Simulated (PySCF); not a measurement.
The aim was a calculation of V, quartet with M06L/6-31G* (PySCF).

The PySCF input:
```python
from pyscf import gto, scf, dft

mol = gto.Mole()
mol.atom = '''
    V     0.00000000    0.00000000    0.00000000
'''
mol.basis = '6-31g*'
mol.spin = 3
mol.verbose = 4
mol.charge = 1
mol.build()

mf = dft.UKS(mol)
mf.xc = 'm06l'
mf.kernel()
```

It wrote (shortened):

```
Traceback (most recent call last):
  File "input.py", line 11, in <module>
  File "site-packages/pyscf/gto/mole.py", line 2604, in build
  File "site-packages/pyscf/gto/mole.py", line 2392, in nelec
RuntimeError: Electron number 22 and spin 3 are not consistent
Note mol.spin = 2S = Nalpha - Nbeta, not 2S+1
```

Task: Find the mistake and give the fix.

Result: The charge was typed as 1. The program stops before any SCF cycle: `RuntimeError: Electron number 22 and spin 3 are not consistent`. Mend: charge=0.
```diff
 mol.spin = 3
-mol.charge = 1
 mol.build()
```
The mended run converges to -943.74634 Eh.
